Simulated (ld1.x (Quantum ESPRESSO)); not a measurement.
# Pseudopotential generation for C (Z = 6): ultrasoft, Wu–Cohen, scalar-relativistic.

carbon (C), ultrasoft, made with ld1.x (Quantum ESPRESSO) 7.5 (Wu–Cohen, scalar-relativistic). Core [He], reference 2s2 2p2. Waves: 2s (bound): rcut 1.10, rcutus 1.20 bohr; 2s channel at -0.2 Ry: rcut 1.10, rcutus 1.20 bohr; 2p (bound): rcut 2.10, rcutus 2.80 bohr; 2p channel at 0.3 Ry: rcut 2.10, rcutus 2.80 bohr. Local part: all-electron potential smoothed inside 2.30 bohr (lloc = -1). Core correction: a·sin(br)/r model core inside 1.15 bohr. Augmentation charge: PSQ, radius 0.85 bohr.

All-electron outer shells of the reference configuration (Wu–Cohen, scalar-relativistic, ld1.x):

```tsv
shell	level (eV)	outermost node (bohr)	outermost maximum (bohr)
1s	-272.78	–	0.18
2s	-13.67	0.38	1.22
2p	-5.24	–	1.20
```

Task: Does the generator finish with these settings?

Result: Yes, a potential is produced and its reference levels are reproduced.

Task: Estimate the cutoffs (Ry, on a coarse ladder) from which the occupation-weighted sum of valence levels, in a spherical-Bessel basis at the reference potential, stays within 10 and 1 mRy of its value at 400 Ry.

Result: 8 Ry and 21 Ry.

Task: What does a ghost test show?

Result: No extra level below or beside the all-electron valence levels (s, p, d, f tested).

Task: Is the overlap operator S = 1 + Σ q|β⟩⟨β| positive definite (Bessel basis up to 400 Ry)?

Result: Yes: its lowest eigenvalue is 0.27 (s channel).

Task: Which valence shell sets the plane-wave cutoff?

Result: 2s: its level needs 18 Ry to come within 1 mRy, against 10 Ry for 2p.

Task: Tests: 2s2 2p1; 2s2 2p0; 2s1 2p0; 2s1 2p2; 2s1 2p3; 2s2 2p2.3; 2s0 2p4. Which has the largest error in its energy relative to the reference configuration, and how large is it?

Result: 2s1 2p0, with +164 meV (all-electron minus pseudo) on +82.93 eV.

Time and hardware: the calculation behind this took 0.89 s on one thread (processor not recorded).
